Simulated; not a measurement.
Al(SMe2)Cl3 (C₂H₆AlCl₃S). Total charge 0; singlet. Geometry PBE-D4/def2-SVP, basis def2-TZVP.

```xyz
13

Al    1.849    0.329   -0.594
S     0.050   -0.012    0.982
C    -0.668   -1.557    0.334
C    -1.142    1.232    0.384
H    -0.813   -1.472   -0.760
H    -1.619   -1.767    0.859
H     0.072   -2.351    0.552
H    -1.260    1.139   -0.713
H    -2.104    1.101    0.914
H    -0.701    2.217    0.630
Cl    3.104   -1.312   -0.086
Cl    2.439    2.299   -0.050
Cl    0.794    0.154   -2.451
```

```tsv
run	HOMO (eV)	LUMO (eV)
A	-7.16	-1.44
B	-8.27	-0.69
C	-10.93	1.71
D	-8.56	-0.45
E	-7.53	-1.19
```

B3LYP takes the VWN-RPA correlation.

Question: The runs used B3LYP, PBE, PBE0, r2SCAN, ωB97X-V. Estimate which is which.

Answer: A PBE (0 % exact exchange); B B3LYP (20 % exact exchange); C ωB97X-V (range-separated); D PBE0 (25 % exact exchange); E r2SCAN (0 % exact exchange). Exact exchange lowers occupied and raises empty levels; among semilocal functionals meta-GGAs tend to open the gap a little, and such runs are hard to tell apart. The gap grows from 5.73 eV (PBE) to 12.63 eV (ωB97X-V).

Cost: 5 timed runs behind this (inputs of 13 atoms) took 3.1 to 7 s of wall time each (median 3.8 s), on one NVIDIA H100 GPU, with 2 threads of AMD EPYC 7R13. The hosts and some GPUs were shared, and the program was a development build.
